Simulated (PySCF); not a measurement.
CH4OZn, charge +2, singlet, geometry from GFN2-xTB of the parent state (such geometries of metal compounds can be far from the true shape) (a state made from the parent by changing its charge); B3LYP/6-31G** (PySCF).

Input for PySCF:
```python
from pyscf import gto, scf, dft

mol = gto.Mole()
mol.atom = '''
    Zn   -0.01725634    0.01469602    0.17610893
    C    -0.16999058    1.58529776   -1.03868649
    H    -0.89438198    2.31293583   -0.69757834
    H    -0.47857034    1.23277719   -2.01677520
    H     0.78322230    2.08823604   -1.14561464
    O     0.23277667   -1.66790958    0.45013089
    H     0.26515014   -2.24333970    1.20777220
'''
mol.basis = '6-31g**'
mol.charge = 2
mol.verbose = 4
mol.build()

mf = dft.RKS(mol)
mf.xc = 'b3lyp'
mf.kernel()
mf.analyze()
```

It wrote (shortened):

```
PySCF version 2.14.0

[INPUT] verbose = 4
[INPUT] num. atoms = 7
[INPUT] num. electrons = 46
[INPUT] charge = 2
[INPUT] spin (= nelec alpha-beta = 2S) = 0
[INPUT] symmetry False subgroup None
[INPUT] Mole.unit = angstrom
[INPUT] Symbol           X                Y                Z      unit          X                Y                Z       unit  Magmom
[INPUT]  1 Zn    -0.017256340000   0.014696020000   0.176108930000 AA   -0.032609756512   0.027771452921   0.332797645790 Bohr   0.0
[INPUT]  2 C     -0.169990580000   1.585297760000  -1.038686490000 AA   -0.321235639956   2.995778592286  -1.962832995386 Bohr   0.0
[INPUT]  3 H     -0.894381980000   2.312935830000  -0.697578340000 AA   -1.690136992946   4.370815262394  -1.318232013029 Bohr   0.0
[INPUT]  4 H     -0.478570340000   1.232777190000  -2.016775200000 AA   -0.904366873940   2.329611261711  -3.811152782815 Bohr   0.0
[INPUT]  5 H      0.783222300000   2.088236040000  -1.145614640000 AA    1.480075641652   3.946194199046  -2.164897913892 Bohr   0.0
[INPUT]  6 O      0.232776670000  -1.667909580000   0.450130890000 AA    0.439884154488  -3.151892306738   0.850624102307 Bohr   0.0
[INPUT]  7 H      0.265150140000  -2.243339700000   1.207772200000 AA    0.501061146490  -4.239297637364   2.282358678863 Bohr   0.0

nuclear repulsion = 171.680075178514
number of shells = 36
number of NR pGTOs = 179
number of NR cGTOs = 82
basis = 6-31g**
ecp = {}

******** <class 'pyscf.dft.rks.RKS'> ********
method = RKS
initial guess = minao
damping factor = 0
level_shift factor = 0
DIIS = <class 'pyscf.scf.diis.CDIIS'>
diis_start_cycle = 1
diis_space = 8
diis_damp = 0
SCF conv_tol = 1e-09
SCF conv_tol_grad = None
SCF max_cycles = 50
direct_scf = True
direct_scf_tol = 1e-13
XC library pyscf.dft.libxc version 7.1.2
    S. Lehtola, C. Steigemann, M. J. T. Oliveira, and M. A. L. Marques,  SoftwareX 7, 1–5 (2018)
XC functionals = b3lyp
    P. J. Stephens, F. J. Devlin, C. F. Chabalowski, and M. J. Frisch,  J. Phys. Chem. 98, 11623 (1994)
radial grids:
    Treutler-Ahlrichs [JCP 102, 346 (1995); DOI:10.1063/1.469408] (M4) radial grids

becke partition: Becke, JCP 88, 2547 (1988); DOI:10.1063/1.454033
pruning grids: <function nwchem_prune>
grids dens level: 3
symmetrized grids: False
atomic radii adjust function: <function treutler_atomic_radii_adjust>
small_rho_cutoff = 0
Set gradient conv threshold to 3.16228e-05
Initial guess from minao.
tot grids = 88072
init E= -1894.49207656628
  HOMO = -0.385287312504731  LUMO = -0.330220683462426  gap/eV = 1.49844
cycle= 1 E= -1893.45318150077  delta_E= 1.04  |g|= 1.23  |ddm|= 2.31
  HOMO = -0.617634066904485  LUMO = -0.562653051849685  gap/eV = 1.49611
cycle= 2 E= -1888.79931248217  delta_E= 4.65  |g|= 3.72  |ddm|= 3.95
  HOMO = -0.854280698592869  LUMO = -0.78219846066265  gap/eV = 1.96146
cycle= 3 E= -1893.57524953055  delta_E= -4.78  |g|= 0.931  |ddm|= 3.75
  HOMO = -0.738098149809321  LUMO = -0.719402594956492  gap/eV = 0.50873
cycle= 4 E= -1893.04638771255  delta_E= 0.529  |g|= 1.43  |ddm|= 1.87
  HOMO = -0.781722745363278  LUMO = -0.765303080215387  gap/eV = 0.44680
cycle= 5 E= -1893.29417926694  delta_E= -0.248  |g|= 1.06  |ddm|= 0.359
  HOMO = -0.833308001583086  LUMO = -0.769682538221316  gap/eV = 1.73134
cycle= 6 E= -1893.59075006513  delta_E= -0.297  |g|= 0.775  |ddm|= 1.87
  HOMO = -0.824196538036436  LUMO = -0.768473742255512  gap/eV = 1.51629
cycle= 7 E= -1893.59509266579  delta_E= -0.00434  |g|= 0.766  |ddm|= 0.0373
  HOMO = -0.818289331576226  LUMO = -0.770619027554751  gap/eV = 1.29718
cycle= 8 E= -1893.60529700523  delta_E= -0.0102  |g|= 0.741  |ddm|= 0.0301
  HOMO = -0.786686685908035  LUMO = -0.776916341735372  gap/eV = 0.26586
cycle= 9 E= -1893.32904404249  delta_E= 0.276  |g|= 1.01  |ddm|= 1.82
  HOMO = -0.782714703357194  LUMO = -0.77748430194578  gap/eV = 0.14233
cycle= 10 E= -1893.52305012868  delta_E= -0.194  |g|= 0.893  |ddm|= 0.495
  HOMO = -0.778952616112919  LUMO = -0.745838408352312  gap/eV = 0.90108
cycle= 11 E= -1893.2051755178  delta_E= 0.318  |g|= 1.19  |ddm|= 0.593
  HOMO = -0.79207864406196  LUMO = -0.780743809169295  gap/eV = 0.30844
cycle= 12 E= -1893.53233965276  delta_E= -0.327  |g|= 0.895  |ddm|= 0.632
  HOMO = -0.793200942855088  LUMO = -0.770695465812292  gap/eV = 0.61241
cycle= 13 E= -1893.36297016911  delta_E= 0.169  |g|= 1.02  |ddm|= 0.388
  HOMO = -0.775286422280096  LUMO = -0.767865620756139  gap/eV = 0.20193
cycle= 14 E= -1893.82508271041  delta_E= -0.462  |g|= 0.111  |ddm|= 1.22
  HOMO = -0.799518817910715  LUMO = -0.761248535271114  gap/eV = 1.04139
cycle= 15 E= -1893.5710632107  delta_E= 0.254  |g|= 0.877  |ddm|= 0.844
  HOMO = -0.801283821087588  LUMO = -0.766538312304853  gap/eV = 0.94547
cycle= 16 E= -1893.64887464503  delta_E= -0.0778  |g|= 0.756  |ddm|= 0.154
  HOMO = -0.805961472469508  LUMO = -0.770673266711528  gap/eV = 0.96024
cycle= 17 E= -1893.82124221634  delta_E= -0.172  |g|= 0.158  |ddm|= 0.517
  HOMO = -0.806687203858077  LUMO = -0.767486080961425  gap/eV = 1.06672
cycle= 18 E= -1893.82249469038  delta_E= -0.00125  |g|= 0.145  |ddm|= 0.258
  HOMO = -0.804375546161259  LUMO = -0.767644380907442  gap/eV = 0.99951
cycle= 19 E= -1893.82871413511  delta_E= -0.00622  |g|= 0.00418  |ddm|= 0.126
  HOMO = -0.804818937953981  LUMO = -0.767800397977072  gap/eV = 1.00733
cycle= 20 E= -1893.82873980291  delta_E= -2.57e-05  |g|= 0.00699  |ddm|= 0.0238
  HOMO = -0.805175947536118  LUMO = -0.767837619281687  gap/eV = 1.01603
cycle= 21 E= -1893.82877576573  delta_E= -3.6e-05  |g|= 0.00491  |ddm|= 0.0301
  HOMO = -0.805201059271384  LUMO = -0.767855315762798  gap/eV = 1.01623
cycle= 22 E= -1893.82878548424  delta_E= -9.72e-06  |g|= 0.00435  |ddm|= 0.0139
  HOMO = -0.805399813299146  LUMO = -0.767989862711367  gap/eV = 1.01798
cycle= 23 E= -1893.82879421629  delta_E= -8.73e-06  |g|= 0.00319  |ddm|= 0.0242
  HOMO = -0.805316944032649  LUMO = -0.767968995256073  gap/eV = 1.01629
cycle= 24 E= -1893.82879697285  delta_E= -2.76e-06  |g|= 0.000571  |ddm|= 0.00215
  HOMO = -0.805332096094332  LUMO = -0.767989849252233  gap/eV = 1.01613
cycle= 25 E= -1893.82879710977  delta_E= -1.37e-07  |g|= 0.000145  |ddm|= 0.00273
  HOMO = -0.805330408490875  LUMO = -0.767985906726726  gap/eV = 1.01620
cycle= 26 E= -1893.82879711732  delta_E= -7.55e-09  |g|= 1.2e-05  |ddm|= 0.000457
  HOMO = -0.805330748607777  LUMO = -0.767985745584837  gap/eV = 1.01621
cycle= 27 E= -1893.82879711738  delta_E= -5.28e-11  |g|= 8.17e-06  |ddm|= 1.93e-05
  HOMO = -0.805332486266198  LUMO = -0.767986190273105  gap/eV = 1.01624
Extra cycle  E= -1893.82879711226  delta_E= 5.11e-09  |g|= 0.000134  |ddm|= 0.000121
converged SCF energy = -1893.82879711226
**** SCF Summaries ****
Total Energy =                       -1893.828797112260872
Nuclear Repulsion Energy =             171.680075178514414
One-electron Energy =                -2955.216692114790021
Two-electron Energy =                  889.707819824014564
Two-electron Coulomb Energy =          975.798047194335709
DFT Exchange-Correlation Energy =      -86.090227370321116
HOMO-LUMO gap [eV] =                     1.016244476685234
**** MO energy ****
MO #1   energy= -347.838360736038  occ= 2
MO #2   energy= -42.8044574091889  occ= 2
MO #3   energy= -37.7898671502229  occ= 2
MO #4   energy= -37.7882990657738  occ= 2
MO #5   energy= -37.7870927879094  occ= 2
MO #6   energy= -19.6966243716832  occ= 2
MO #7   energy= -10.7185682690154  occ= 2
MO #8   energy= -5.3868014975157   occ= 2
MO #9   energy= -3.78119177394549  occ= 2
MO #10  energy= -3.77665818373638  occ= 2
MO #11  energy= -3.77402231267366  occ= 2
MO #12  energy= -1.49040366162126  occ= 2
MO #13  energy= -1.19751847742529  occ= 2
MO #14  energy= -1.07949384640086  occ= 2
MO #15  energy= -1.04096320828482  occ= 2
MO #16  energy= -1.03917191888992  occ= 2
MO #17  energy= -1.02801286860214  occ= 2
MO #18  energy= -1.02771979338689  occ= 2
MO #19  energy= -0.958123674544085 occ= 2
MO #20  energy= -0.892956045998431 occ= 2
MO #21  energy= -0.891038889903614 occ= 2
MO #22  energy= -0.829054636002393 occ= 2
MO #23  energy= -0.805332486266198 occ= 2
MO #24  energy= -0.767986190273105 occ= 0
MO #25  energy= -0.494149829903527 occ= 0
MO #26  energy= -0.421593754503116 occ= 0
MO #27  energy= -0.39956551342094  occ= 0
MO #28  energy= -0.319338965551502 occ= 0
MO #29  energy= -0.271293343805818 occ= 0
MO #30  energy= -0.257894576059617 occ= 0
MO #31  energy= -0.25593024780959  occ= 0
 ** Mulliken pop on meta-lowdin orthogonal AOs  **
 ** Mulliken pop  **
 ** Mulliken atomic charges  **
charge of    0Zn =      1.54727
charge of    1C =     -0.31886
charge of    2H =      0.25909
charge of    3H =      0.25580
charge of    4H =      0.25000
charge of    5O =     -0.44266
charge of    6H =      0.44935

WARN: System has nonzero charge 2; the dipole moment is origin-dependent.
Location of origin: [0. 0. 0.]

Dipole moment(X, Y, Z, Debye): -0.87987,  2.85350, -0.53297
```
